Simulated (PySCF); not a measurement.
Calculation: PBE-D3(BJ)/def2-TZVP // PBE-D3(BJ)/def2-SVP in PySCF 2.14.0. Gas-phase values, no solvent. Excitations are Tamm–Dancoff values on a coarser integration grid. The basis has no diffuse functions, so Rydberg states are missing or too high.

Reference species (SMILES): `N#Cc1c([SiH3])ccc2sccc12` (neutral, multiplicity 1).

```json
{
 "brightest of the four lowest singlets (TDA)": "4.98 eV",
 "LUMO": "-2.89 eV",
 "HOMO": "-6.01 eV"
}
```

Changed species: `N#Cc1cc2cc([SiH3])ccc2s1`.

Predict the effect on the brightest of the four lowest singlets (TDA), LUMO and HOMO.

the brightest of the four lowest singlets (TDA) falls by 0.26 eV, to 4.72 eV; the LUMO falls by 0.10 eV, to -2.99 eV; the HOMO drops by 0.14 eV, to -6.15 eV.
